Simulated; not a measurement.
Basis-set extrapolation for C3H8OSi (`OC1([SiH3])CC1`) (PBE0-D4/def2-TZVP geometry, frozen core). Multiplicity 1, RHF reference.

```
                      def2-TZVPP   def2-QZVPP
                 HF  -482.094461  -482.112420
    MP2 correlation    -0.873008    -0.933321
CCSD(T) correlation    -0.955485      not run
```

Energies in hartree. Use E(X) = E(∞) + A·exp(−7.88·√X) for Hartree–Fock and E(X) = E(∞) + B·X^(−2.97) for correlation, with X = 3 and 4, and add CCSD(T) minus MP2 of the smaller set to the MP2 limit.

Task: What is the CCSD(T) energy at the basis-set limit?

Result: HF limit: -482.112420 + (-0.017959) × 0.13774 = -482.11489. MP2 limit: -0.933321 + (-0.060313) × 0.74074 = -0.97800. Higher-order term: -0.955485 − (-0.873008) = -0.08248. Total: -483.17537 hartree, 3.41 eV below CCSD(T)/def2-TZVPP.

Wall-clock times of runs on this molecule (13 atoms): PBE0-D4/def2-TZVPP single point, 2.2 s; CCSD(T)/def2-TZVPP single point, 1.8 min. They ran on 4 threads of Intel Xeon Platinum 8488C. The hosts were shared, so the times are rough. The program was a development build.
